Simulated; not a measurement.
Species: the tennessine anion Ts-. Configuration: [Rn] 5f14 6d10 7s2 7p6.

All-electron calculation, scalar-relativistic Kohn-Sham, LDA (Slater exchange, Perdew-Wang correlation), spin-polarised, spherical densities, finite nucleus; Fermi nuclear charge, rms radius 6.13 fm (estimated from 0.836 A^(1/3) + 0.57 fm); hard spherical wall at 3.5 bohr. Program: a radial shooting solver on a logarithmic mesh with Libxc functionals.

Energy parts (Ry):
| part | energy |
|---|---|
| total | -105722.2487 |
| kinetic | 146059.6287 |
| electron-nucleus | -287494.7215 |
| Hartree | 37152.9224 |
| exchange-correlation | -1440.0783 |

Orbitals (lengths in bohr, moments of r in powers of bohr; <r^-3> diverges for s and p1/2; r(90%) holds 90 % of the orbital's charge):
orbital  occ.  eigenvalue (Ry)  r(90%)       <r>      <r^2>  <r^-3>
1s          2        -15955.78  0.0173  0.008973  0.0001194       -
2s          2        -3323.067  0.0601   0.03776   0.001725       -
2p          6        -2409.941  0.0647   0.03921   0.001901  144400
3s          2        -899.7448   0.147   0.09928    0.01136       -
3p          6        -657.7450   0.166    0.1105    0.01423   38760
3d         10        -524.4303   0.159    0.1026    0.01228    3163
4s          2        -262.2569   0.303    0.2117    0.05064       -
4p          6        -184.1199   0.348    0.2417    0.06637   11470
4d         10        -133.5510   0.367    0.2500    0.07179   888.3
4f         14        -88.37468   0.358    0.2362    0.06412   208.5
5s          2        -70.45175   0.582    0.4140     0.1917       -
5p          6        -44.05119   0.686    0.4854     0.2643    3409
5d         10        -25.28595   0.781    0.5443     0.3351   236.7
6s          2        -13.28350    1.15    0.8224     0.7523       -
5f         14         -8.38224   0.933    0.6262     0.4525   43.06
6p          6         -5.73809    1.46     1.029      1.183   766.9
6d         10         -0.53333    2.01     1.370      2.118   35.80
7s          2         -0.15760    2.52     1.814      3.598       -
7p          6          1.47301    2.80     2.122      4.850   154.6
6f          0          2.83125    2.76     2.025      4.431   2.612
7d          0          3.26441    2.95     2.212      5.398   17.85

The highest occupied level is 7p at 20.041 eV. The density falls to 0.001 e/bohr^3 at r = 3.36 bohr. The pressure on the wall is 674 GPa. Summed over all electrons, <r^2> = 80.09 bohr^2, which gives a Langevin (diamagnetic) susceptibility term of -63.4 x 10^-6 cm^3/mol. The electron density at the nucleus is 6.484e+07 e/bohr^3 (large components only).

Cost: the calculation behind this took 0.34 s (wall time) on one thread (processor not recorded).
